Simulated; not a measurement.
Neutral palladium, 46 electrons, occupied as [Kr] 4d10. All-electron calculation, Dirac Kohn-Sham, LDA (Slater exchange, Perdew-Wang correlation), spin-unpolarised, spherical densities, point nucleus. Program: a radial shooting solver on a logarithmic mesh with Libxc functionals.

Spin-orbit splittings of the eigenvalues, e(l+1/2) - e(l-1/2), with zeta = 2 splitting/(2l+1) and mean radii in bohr:

| shell | occ. | splitting (eV) | zeta (eV) | <r> j=l-1/2 | <r> j=l+1/2 |
|---|---|---|---|---|---|
| 2p | 6 | 159.2 | 106.1 | 0.1172 | 0.1222 |
| 3p | 6 | 27.75 | 18.50 | 0.3717 | 0.3826 |
| 3d | 10 | 5.538 | 2.215 | 0.3559 | 0.3594 |
| 4p | 6 | 4.496 | 2.997 | 1.021 | 1.054 |
| 4d | 10 | 0.4389 | 0.1756 | 1.570 | 1.607 |

The run behind this needed 0.13 s of wall time on one thread (processor not recorded).
